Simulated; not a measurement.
Input:
A basis named .json is the Basis Set Exchange file of that set.

Input:
```yaml
crystal:
  periodic: [false, false, false]
  atoms:
    - {symbol: Sc, position_ang: [-0.00000000, -0.00000000, -0.00000000]}
    - {symbol: F, position_ang: [-1.64065751, -0.99238502, 0.05453133]}
    - {symbol: F, position_ang: [0.02527590, 1.77173437, -0.73476338]}
    - {symbol: F, position_ang: [1.61538161, -0.77934935, 0.68023204]}
basis:
  gaussian:
    orbitals: def2-QZVPPD.json
    fitting: {mean_field: def2-universal-jkfit, correlation: def2-QZVPPD-RIFIT.json}
total_charge: -1
magnetization: {spin_polarized: true, initial_magnetization: 1}
correlation: {method: mp2, electrons: outside_noble_gas}
```

Question: Predict the final energy.

Answer: -1059.46006 Eh (RI-MP2/def2-QZVPPD). The basis has 291 functions.

The spin state was set by rule; other spins were not relaxed.
